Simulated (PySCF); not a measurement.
¹⁷O chemical shifts

Computational details: NMR shieldings at PBE0/pcSseg-1/GIAO, GFN2-xTB structure, in PySCF 2.14 (non-relativistic Hamiltonian, one averaged value for each set of equivalent atoms, a single conformation, gas phase).

Shieldings were converted by a linear fit to measured shifts: ¹⁷O: δ = 266.70 − 0.911σ (rms 10.7 ppm, 155 shifts, 12.2 ppm with the 3 outliers that the fit left out vs liquid water, solution or neat liquid). A few per cent of atoms miss by over 2 rms, more outside the fitted compound classes.

(1) Give the ¹⁷O shifts of `C#CC1=CO/C(=C\Cl)[SiH2]1`, `C#C[C@@H](C)N(C)C(=O)[SiH3]`, `C#CC[C@H](C)NC(=O)[SiH3]`.

(2) Match the shifts 413.6, 361.9, 179.8, 51.8 ppm to `C#C[SiH2]C1=CO/C1=C/Cl`, `C#C[C@@H](CC)NC(=O)[SiH3]`, `C/C=C(\C#N)O[SiH2]CC`, `C/C(CC(N)=O)=C1/C[SiH2]1`.

Answers

(1) 
```tsv
compound	environment	δ (ppm)
C#CC1=CO/C(=C\Cl)[SiH2]1	ether oxygen	172.0
C#C[C@@H](C)N(C)C(=O)[SiH3]	amide-type carbonyl oxygen	427.6
C#CC[C@H](C)NC(=O)[SiH3]	amide-type carbonyl oxygen	403.7
```

(2) 413.6: C#C[C@@H](CC)NC(=O)[SiH3] (amide-type carbonyl oxygen); 361.9: C/C(CC(N)=O)=C1/C[SiH2]1 (amide-type carbonyl oxygen); 179.8: C#C[SiH2]C1=CO/C1=C/Cl (ether oxygen); 51.8: C/C=C(\C#N)O[SiH2]CC (oxygen bonded to C, Si).

In solution the two oxygens of a carboxylic acid give one averaged line by proton exchange, and hydrogen bonding shields acid and N–H amide carbonyl oxygens by tens of ppm; neither is in these numbers.

Timing: 7 timed runs behind this (PBE0/pcSseg-1 NMR shielding; inputs of 14 to 20 atoms) needed 36 s to 1.7 min of wall time each (median 84 s), on one thread of Arm Neoverse N1 or Arm Neoverse V1. The hosts were shared with other jobs.
